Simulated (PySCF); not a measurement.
Field gradients at the hydrogen positions

Compound: C₆H₁₄P (charge +1).
Z-matrix (Å and degrees, GFN2-xTB geometry), rows numbered from 1:
```
C 
C   1  1.3257
P   2  1.7921  1  123.03
C   3  1.8055  2  109.95  1   121.79
C   3  1.8190  2  109.12  1  -115.41
C   5  1.5306  3  113.83  2  -174.20
C   6  1.5216  5  112.04  3   -56.03
H   1  1.0787  2  122.38  3    -0.33
H   1  1.0775  2  121.39  3   179.75
H   2  1.0837  1  122.02  3  -179.73
H   3  1.3773  2  106.41  1     3.71
H   4  1.0896  3  110.48  2  -177.47
H   4  1.0917  3  108.92  2    62.54
H   4  1.0902  3  109.71  2   -56.77
H   5  1.0964  3  106.70  2   -51.68
H   5  1.0951  3  106.83  2    63.35
H   6  1.0909  5  107.83  3  -176.56
H   6  1.0914  5  110.11  3    66.72
H   7  1.0864  6  110.21  5  -175.18
H   7  1.0878  6  110.84  5   -55.67
H   7  1.0918  6  111.09  5    65.35
```

Level: PBE0/pcSseg-1 (PySCF, non-relativistic); Q(2H) = 0.00286 b; rigid geometry, the same for H and D, with no vibrational averaging.

**Question.** Rank these positions by the coupling χzz of a deuteron there, largest first.
A. H21 (methyl hydrogen)
B. H10 (vinylic hydrogen)
C. H11 (P–H hydrogen)
D. H15 (methylene hydrogen)
E. H8 (vinylic hydrogen)
F. H13 (methyl hydrogen)

**Answer.** E (217 kHz), B (212 kHz), A (207 kHz), F (202 kHz), D (195 kHz), C (135 kHz).

**Question.** Give the electric field gradient Vzz (the principal value of largest size), its asymmetry and the 2H coupling at each hydrogen.

**Answer.** 
```tsv
atom	bonded to	bond length (Å)	Vzz (au)	η	χzz (kHz)
H8	C1	1.079	0.3225	0.04	217
H9	C1	1.078	0.3238	0.02	218
H10	C2	1.084	0.3159	0.09	212
H11	P3	1.377	0.2007	0.02	135
H12	C4	1.090	0.3044	0.04	205
H13	C4	1.092	0.3001	0.04	202
H14	C4	1.090	0.3022	0.04	203
H15	C5	1.096	0.2907	0.05	195
H16	C5	1.095	0.2915	0.05	196
H17	C6	1.091	0.2988	0.03	201
H18	C6	1.091	0.2998	0.03	201
H19	C7	1.086	0.3115	0.02	209
H20	C7	1.088	0.3100	0.02	208
H21	C7	1.092	0.3085	0.04	207
```

**Question.** Average by the element that carries the hydrogen.

**Answer.** on C: 206 kHz over 13 positions, mean bond length 1.089 Å; on P: 135 kHz over 1 position, mean bond length 1.377 Å.

**Question.** How does χzz go with the bond length over the 13 C–H bonds?

**Answer.** A straight-line fit has a slope of -11.9 kHz for each 0.01 Å, with a correlation coefficient of -0.96, over lengths from 1.078 to 1.096 Å. The longer bonds have the smaller couplings here.

**Question.** Give the 2H NMR doublet splittings at H14 for a magnetic field along the z, y and x axes of the gradient: 3χ/2, 3χ(1 + η)/4, 3χ(1 − η)/4.

**Answer.** With |χ| = 203.1 kHz and η = 0.038: 305, 158 and 147 kHz, to first order and without motion.

Isolated species at its GFN2-xTB geometry (one conformer only). GFN2-xTB bond lengths can be off by several hundredths of an ångström, more for odd bonds, and the gradients follow them. These gradients aren't converged with respect to the basis.

Run time: the PBE0/pcSseg-1 NMR shielding run behind this (21 atoms in its input) needed 30 s on one thread of Arm Neoverse V1, with a peak memory of 0.88 GiB. The host was shared with other jobs, which can slow a run.
